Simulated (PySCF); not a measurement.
Intended: C$_{4}$H$_{9}$Cl$_{2}$Sn (SMILES CCC[CH2][Sn+]([Cl])[Cl]), charge +1, singlet, at a GFN2-xTB geometry (such geometries of metal compounds can be far from the true shape) (all electrons, no relativity), BLYP/STO-3G (PySCF).

Here is a job for PySCF.
```python
from pyscf import gto, scf, dft

mol = gto.M(
    atom='''
Sn    0.395545    0.399773    0.527872
C    -0.191902   -1.693886   -0.668961
C    -0.812247   -1.371258   -1.964910
C    -1.220188   -2.732791   -2.621328
C    -2.462903   -3.353755   -2.011978
H     0.785434   -2.175533   -0.715809
H    -0.849993   -2.140077    0.076823
H    -1.718189   -0.769077   -1.862730
H    -0.112006   -0.871065   -2.637430
H    -1.411438   -2.497970   -3.670075
H    -0.383388   -3.430924   -2.581052
H    -3.283670   -2.641396   -1.981135
H    -2.289829   -3.737984   -1.010417
H    -2.774946   -4.192195   -2.631241
Cl    1.486253    0.997226    2.513820
Cl   -0.287181    2.377933   -0.500729
''',
    basis='6-311g**',
    charge=1,
    spin=0,
    verbose=4,
)

mf = dft.RKS(mol)
mf.xc = 'blyp'
mf.kernel()
```

Output, abridged:

```
Traceback (most recent call last):
  File "site-packages/pyscf/gto/basis/__init__.py", line 718, in load
  File "site-packages/pyscf/gto/basis/parse_nwchem.py", line 102, in load
pyscf.lib.exceptions.BasisNotFoundError: Basis set not found for Sn

During handling of the above exception, another exception occurred:

Traceback (most recent call last):
  File "site-packages/pyscf/gto/basis/__init__.py", line 737, in load
  File "site-packages/basis_set_exchange/api.py", line 246, in get_basis
KeyError: 'Element sn (Z=50) not found in basis 6-311g** version 0'

During handling of the above exception, another exception occurred:

Traceback (most recent call last):
  File "input.py", line 3, in <module>
  File "site-packages/pyscf/gto/mole.py", line 119, in M
  File "site-packages/pyscf/gto/mole.py", line 2563, in build
  File "site-packages/pyscf/gto/mole.py", line 458, in format_basis
  File "site-packages/pyscf/gto/mole.py", line 493, in converter
  File "site-packages/pyscf/gto/mole.py", line 486, in load
  File "site-packages/pyscf/gto/basis/__init__.py", line 740, in load
pyscf.lib.exceptions.BasisNotFoundError: Basis set not found for Sn in 6-311g**
```

### Question
What went wrong, and how is it mended?

### Answer
6-311G** has no functions for one of the elements. The program stops before any SCF cycle: `pyscf.lib.exceptions.BasisNotFoundError: Basis set not found for Sn in 6-311g**`. Mend: use a set that covers all elements, such as STO-3G.
```diff
 ''',
-    basis='6-311g**',
+    basis='sto-3g',
     charge=1,
```
The mended run converges to -7031.18883 Eh.
